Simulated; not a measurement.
An input meant for Ge₂Te (charge 0, singlet).

```yaml
crystal:
  periodic: [false, false, false]
  atoms:
    - {symbol: Ge, position_ang: [1.425724, -0.030829, 0.365524]}
    - {symbol: Ge, position_ang: [-0.568839, 1.199279, -0.636710]}
    - {symbol: Te, position_ang: [-0.856885, -1.168450, 0.271186]}
basis:
  gaussian: {orbitals: STO-3G}
magnetization: {spin_polarized: true, initial_magnetization: 6}
hamiltonian: {xc: {name: wB97}, pseudopotentials: {relativity: none}}
accuracy: high
scf: {omitted_lower_state_checks: [starts]}
```

```sh
$ dft run in.yaml --threads 4 --pin off --events-out ev --progress --plain --max-ram 3916MiB
```

It prints (some lines left out):

```
Functional definition: wB97
867 factors; integrals over basis functions are off by at most 5.0e-9 eV
234 factors; integrals over basis functions are off by at most 1.6e-9 eV
mean field evaluation 1: about -289945.3806 eV, gradient 3.0e1 eV
mean field evaluation 2: about -289946.5535 eV, gradient 2.7e1 eV
mean field evaluation 4: about -289955.1829 eV, gradient 1.5e0 eV
mean field evaluation 8: about -289955.2885 eV, gradient 1.3e-1 eV
mean field evaluation 16: about -289955.2917 eV, gradient 5.2e-3 eV
mean field evaluation 32: about -289955.2917 eV, gradient 1.4e-6 eV
mean field -289955.29173900 eV, -10655.6604326524 hartree, gradient 3.2e-8 eV, S^2 12.008101; 0 other end points of the search recorded, 0 dependent functions left out
reference -289955.29173872 eV, -10655.6604326424 hartree; 61, 55 occupied and 2, 8 virtual orbitals, 867 factors
Total energy: -289955.29173872 eV, -10655.6604326424 hartree
Checks for a lower state left out: starts
```

In this input the spin is set far too high (6 unpaired electrons typed, 0 in the singlet as meant). Self-consistency was reached. The result belongs to that input, not to the species as meant.

Time and hardware: the calculation behind this (3 atoms in its input) took 9.5 s on 4 threads of Intel Xeon Platinum 8488C. The host was shared, so the time is rough. The program was a development build.
